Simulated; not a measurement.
Harmonic frequencies (cm⁻¹) at PBE0-D4/def2-TZVP from the program: 60, 227, 298, 420, 424, 770, 773, 913, 926, 1051, 1208, 1235, 1253, 1379, 1400, 1408, 1498, 1675, 1822, 3033, 3094, 3149, 3558, 3646.

Each molecule was computed in one conformer, which needn't be the lowest.

Q: Which molecule is it?
A. `NCOC=O`
B. `CC1(F)C=C1`
C. `COC(=N)O`
D. `[SiH3][SiH2][InH2]`

A: A.

Wall-clock times of runs on species here: PBE0-D4/def2-TZVP vibrational analysis (4 runs), 70 s to 3.4 min each. They ran on 2 to 4 threads of various AMD EPYC and Arm Neoverse processors. Shared hosts; development build.
